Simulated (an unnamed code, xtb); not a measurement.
Final energies of Ga(Et)3 (drawn as C[CH2][Ga]([CH2]C)[CH2]C), multiplicity 1 in kcal/mol relative to the start "flat 2D drawing taken as the geometry", each level at its own relaxed geometry (xtb for GFN2-xTB, else the unnamed code in def2-SVP; the unnamed code runs restricted). These are local relaxations, not a global search.

PBE started from a stationary point reached with GFN2-xTB; PBE0 started from a stationary point reached with GFN2-xTB, and so inherits that basin.

The structure taken as zero, at PBE0/def2-SVP:

```xyz
22

Ga    -0.0532     0.3814     0.0840
C     -0.4817     1.9104    -1.1119
C      0.4436     2.1343    -2.3036
H     -1.5260     1.7714    -1.4489
H     -0.5216     2.8130    -0.4736
H      0.1403     3.0004    -2.9165
H      1.4839     2.3150    -1.9877
H      0.4676     1.2604    -2.9748
C      1.5350    -0.7516    -0.3039
C      1.8543    -1.8590     0.6952
H      1.3917    -1.1704    -1.3177
H      2.3962    -0.0666    -0.4153
H      1.0293    -2.5845     0.7822
H      2.7555    -2.4314     0.4163
H      2.0294    -1.4613     1.7082
C     -1.2288    -0.0199     1.6414
C     -2.1376    -1.2330     1.4254
H     -1.8373     0.8697     1.8758
H     -0.5857    -0.1932     2.5224
H     -2.7660    -1.4440     2.3075
H     -2.8261    -1.0904     0.5758
H     -1.5622    -2.1507     1.2196
```
Charge 0, spin multiplicity 1.

Some of these ends are very flat (a mode under 20 cm⁻¹), so their symmetry is not resolved and earns no star.

| start | ends at PBE0 as | GFN2-xTB | PBE | PBE0 |
|---|---|---|---|---|
| flat 2D drawing taken as the geometry | same bonds (C1) | 0.0 | 0.0 | 0.0 |
| reference geometry (rough xTB geometry) | same bonds (C1); against the zero: another conformation or arrangement | 0.1 | 0.1 | 0.1 |
